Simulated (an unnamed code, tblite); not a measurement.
Cost and result up the ladder for Cu(C2H4)F (C₂H₄CuF) (8 atoms). Total charge 0; singlet. Geometry: B3LYP-D4/def2-SVP.

Cartesian coordinates in Å:
```
Cu -0.041 -1.260 0.226
C -0.068 0.760 0.562
C 0.109 0.514 -0.780
H -1.060 0.979 0.973
H 0.784 0.962 1.219
H 1.107 0.511 -1.231
H -0.736 0.527 -1.477
F -0.094 -2.993 0.509
```

The unnamed code on 2 threads of Arm Neoverse V1 on a shared host; xTB runs through tblite. Times are rough, summed over both states, and most runs start from the orbitals of an earlier one. PBE0-D4/def2-TZVP serves as the yardstick here, not as an exact answer. The other state is a triplet.

The xTB rows come from tblite.

xTB has no spin-polarisation term.

```json
{"level": "GFN1-xTB", "functions": "29"}
{"level": "GFN2-xTB", "functions": "25"}
{"level": "PBE-D4/def2-TZVP", "functions": "162", "wall time": "13 s"}
{"level": "r2SCAN-D4/def2-TZVP", "functions": "162", "wall time": "19 s"}
{"level": "PBE0-D4/def2-TZVP (with forces)", "functions": "162", "wall time": "26 s"}
```

(1) Estimate what each level gives for the vertical triplet (eV).

Answers

(1) 
```csv
level,vertical triplet (eV),difference from PBE0-D4/def2-TZVP (eV)
GFN1-xTB,3.22,-0.11
GFN2-xTB,3.83,0.50
PBE-D4/def2-TZVP,3.78,0.45
r2SCAN-D4/def2-TZVP,3.51,0.18
PBE0-D4/def2-TZVP (with forces),3.33,0.00
```
